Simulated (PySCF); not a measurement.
C2H4NO, charge -1, singlet, at the geometry optimised at the base level (a state made from the parent by changing its charge) (in this run its highest filled SCF level lies above zero, so its values depend strongly on the basis, on diffuse functions most of all); PySCF with HF/STO-3G, frequencies.

The PySCF input:
```python
from pyscf import gto, scf
from pyscf.hessian import thermo

mol = gto.M(
    atom='''
C    -1.341499   -0.368049    0.139473
C     0.169399    0.078808   -0.024510
N     1.016406   -0.952919    0.157118
O     0.388550    1.291351   -0.293156
H    -1.906948   -0.178071   -0.770503
H    -1.414592   -1.426257    0.368557
H    -1.829300    0.186525    0.938459
H     1.960198   -0.507126    0.019129
''',
    basis='sto-3g',
    charge=-1,
    spin=0,
    verbose=3,
)

mf = scf.RHF(mol)
mf.kernel()
hess = mf.Hessian().kernel()
freq = thermo.harmonic_analysis(mf.mol, hess, exclude_rot=False)
thermo.dump_normal_mode(mf.mol, freq)
th = thermo.thermo(mf, freq['freq_au'], 298.15, 101325)
thermo.dump_thermo(mf.mol, th)
```

What the program printed (banner, timings and long lists left out):

```
converged SCF energy = -204.516376756672
Mode                                 0                   1                   2
Irrep
Freq [cm^-1]                        0.2373              0.7212              0.9705
Reduced mass [au]                   3.8721              4.4949              4.5165
Force const [Dyne/A]                0.0000              0.0000              0.0000
Char temp [K]                       0.3414              1.0376              1.3964
Normal mode                   x     y     z       x     y     z       x     y     z
       0   C                 0.01  0.04  0.17   -0.04  0.14 -0.02   -0.01 -0.01 -0.09
       1   C                -0.00 -0.00 -0.02    0.00 -0.01  0.00    0.00  0.00  0.01
       2   N                -0.00  0.00  0.01   -0.10 -0.10  0.01    0.00  0.04  0.20
       3   O                -0.00 -0.03 -0.16    0.13 -0.03  0.01    0.00 -0.02 -0.10
       4   H                -0.07 -0.04  0.20   -0.01  0.20 -0.03    0.08 -0.12 -0.17
       5   H                 0.01  0.06  0.29   -0.15  0.15 -0.03   -0.01  0.01  0.01
       6   H                 0.09  0.13  0.16   -0.00  0.19 -0.03   -0.10  0.06 -0.20
       7   H                -0.01 -0.03 -0.12   -0.05 -0.19  0.03    0.01  0.04  0.24
Mode                                 3                   4                   5
Irrep
Freq [cm^-1]                       50.7448            453.6924            606.0340
Reduced mass [au]                   1.0712              2.9179              4.2676
Force const [Dyne/A]                0.0016              0.3539              0.9235
Char temp [K]                      73.0104            652.7624            871.9480
Normal mode                   x     y     z       x     y     z       x     y     z
       0   C                 0.00  0.00  0.00   -0.04  0.10 -0.02   -0.13 -0.04  0.01
       1   C                 0.00  0.00  0.01    0.02 -0.08  0.02   -0.07 -0.02  0.01
       2   N                -0.00 -0.01 -0.05    0.13 -0.00 -0.01    0.06  0.10 -0.02
       3   O                 0.00  0.01  0.04   -0.10 -0.07  0.02    0.13 -0.06  0.01
       4   H                 0.14 -0.51 -0.19    0.06  0.25 -0.05   -0.15 -0.06  0.02
       5   H                 0.02  0.11  0.53   -0.34  0.13 -0.01   -0.10 -0.04  0.01
       6   H                -0.17  0.39 -0.37    0.06  0.25 -0.06   -0.15 -0.06  0.02
       7   H                -0.00 -0.02 -0.07    0.07  0.13 -0.03   -0.05  0.32 -0.07
Mode                                 6                   7                   8
[...]
       3   O                 0.00  0.00  0.00    0.01  0.09 -0.02    0.00  0.00 -0.00
       4   H                 0.14  0.44 -0.04   -0.16  0.16  0.13    0.29 -0.11  0.51
       5   H                 0.03  0.15  0.71    0.22 -0.01 -0.01    0.02  0.49 -0.11
       6   H                -0.13 -0.41  0.15   -0.17  0.10 -0.17    0.25 -0.31 -0.44
       7   H                 0.00  0.00  0.00    0.01 -0.10  0.02    0.00  0.00 -0.00
Mode                                18                  19                  20
Irrep
Freq [cm^-1]                     3689.4963           3696.7074           3729.4463
Reduced mass [au]                   1.0744              1.1056              1.1082
Force const [Dyne/A]                8.6172              8.9018              9.0818
Char temp [K]                    5308.3637           5318.7389           5365.8429
Normal mode                   x     y     z       x     y     z       x     y     z
       0   C                 0.00 -0.01  0.00   -0.00 -0.02 -0.09    0.02 -0.09  0.02
       1   C                -0.00  0.01 -0.00    0.00  0.00  0.00    0.00 -0.00  0.00
       2   N                 0.06  0.02 -0.01   -0.00  0.00  0.00   -0.00 -0.00  0.00
       3   O                -0.00 -0.00  0.00    0.00  0.00  0.00    0.00  0.00 -0.00
       4   H                -0.01  0.00 -0.02    0.35 -0.12  0.56   -0.17  0.05 -0.29
       5   H                -0.00  0.05 -0.01   -0.00 -0.00 -0.01    0.05  0.79 -0.17
       6   H                -0.01  0.01  0.01   -0.30  0.35  0.49   -0.15  0.17  0.25
       7   H                -0.87 -0.38  0.12   -0.00 -0.00 -0.00    0.05  0.02 -0.01
temperature 298.1500 [K]
pressure 101325.00 [Pa]
Rotational constants [GHz] 10.90947 9.39107 5.20711
Symmetry number 1
Zero-point energy (ZPE) 0.07038 [Eh]   184784.453 [J/mol]
                           tot       elec      trans        rot        vib
Entropy [J/mol/K]       460.987      0.000    159.399    100.057    201.530
Cv [J/mol/K]             79.352      0.000     12.472     12.472     54.408
Cp [J/mol/K]             87.666      0.000     20.786     12.472     54.408
Internal energy [J/mol]                      3718.434   3718.434 196309.990
Internal energy [Eh]   -204.43877  -204.51638
Enthalpy [J/mol]                             6197.391   3718.434 196309.990
Enthalpy [Eh]          -204.43783
Gibbs free energy [J/mol]                  -41327.512 -26113.623 136223.800
Gibbs free energy [Eh] -204.49018
```
